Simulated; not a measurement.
Species: difluoro(dimethyl)silane, C₂H₆F₂Si, charge 0, multiplicity 1. SMILES: C[Si](C)(F)F
Coordinates optimised at B3LYP-D3(BJ)/def2-TZVP:
```xyz
11

Si     0.0009     0.0310    -0.0062
F      0.0726     1.2283     1.0557
F     -0.0176     0.7265    -1.4492
C     -1.5897    -0.8810     0.2337
C      1.5371    -0.9873     0.1424
H     -2.4411    -0.2061     0.1292
H     -1.6335    -1.3313     1.2275
H     -1.6958    -1.6782    -0.5048
H      1.6080    -1.4415     1.1328
H      1.5457    -1.7885    -0.5995
H      2.4249    -0.3716    -0.0129
```

Property: vertical triplet-singlet gap (E(triplet) - E(singlet); each state is the SCF solution reached for its spin; for the triplet the Hartree-Fock reference is unstable and T1 is 0.032), in kcal/mol. Cores are frozen in the correlated levels unless marked. UHF or UKS for open shells. No spin-orbit coupling. No relativistic terms. 

```tsv
level	program	vertical triplet-singlet gap (kcal/mol)
HF/aug-cc-pV(Q+d)Z	unnamed code	185.8
RI-HF/aug-cc-pV(T+d)Z	unnamed code	186.0
r2SCAN/def2-TZVPD	unnamed code	177.7
B2PLYP/def2-TZVPD	unnamed code	185.1
CCSD/aug-cc-pV(D+d)Z	unnamed code	188.7
CCSD(T)/aug-cc-pV(D+d)Z	unnamed code	185.7
```
